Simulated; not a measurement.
The gradient vanishes at this geometry of H7NSi2 (charge +1), reached from a start meant as [disilazane]+.

```xyz
10

Si     0.3329     0.1070    -1.0080
N      1.6296    -0.2791     0.3988
Si    -1.7719     0.5352    -0.0158
H      2.5694    -0.4179     0.0001
H      1.7048     0.4857     1.0835
H      1.3999    -1.1360     0.9237
H      0.5452    -1.1321    -1.8195
H     -2.1345    -0.6591     0.8056
H     -2.6715     0.7368    -1.1842
H     -1.6040     1.7595     0.8159
```
Charge +1, spin multiplicity 2.

Is this stationary point a minimum or a saddle point for PBE/def2-TZVP, unrestricted as run? Give the evidence from the Hessian.

Minimum. Modes (cm⁻¹): 62, 124, 127, 364, 373, 471 (the lowest ones). The intended structure (bonds 1 H–N, 6 H–Si, 2 N–Si) lies 14.3 kcal/mol higher at this level. At this point <S²> = 0.75.
